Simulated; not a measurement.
Values are calculated unless marked as measured or tabulated.
Species: Cf. Configuration: [Rn] 5f10.25 7s1.75 (fractional occupations, a model configuration). Level of theory: Dirac Kohn-Sham, LDA (Slater exchange, Perdew-Zunger correlation), spin-unpolarised, spherical densities, finite nucleus; open shells fill j = l - 1/2 first; Fermi nuclear charge, rms radius 5.84 fm (estimated from 0.836 A^(1/3) + 0.57 fm) (a radial shooting solver on a logarithmic mesh with Libxc functionals).

Radial electron density D(r) = 4 pi r^2 rho(r):

r (bohr),D(r) (e/bohr)
0.002706,94.45
0.003787,122.5
0.005257,146.0
0.007356,157.7
0.01029,152.4
0.01429,139.4
0.02,142.3
0.02776,171.6
0.03884,192.6
0.05436,169.0
0.07546,160.6
0.1056,189.6
0.1478,149.9
0.2051,124.5
0.287,136.8
0.3984,75.07
0.5575,48.66
0.7802,38.69
1.083,21.66
1.516,11.34
2.104,4.345
2.944,1.362
4.12,0.5652
5.719,0.1850
8.003,0.02500
11.2,0.001020

D(r) has 4 maxima, at r = 0.00778, 0.0382, 0.108, 0.263 bohr, and minima at 0.0165, 0.0675, 0.189 bohr, inside which lie 2.11, 10.81, 30.25 electrons.

Time and hardware: the run behind this needed 0.25 s on one thread (processor not recorded).
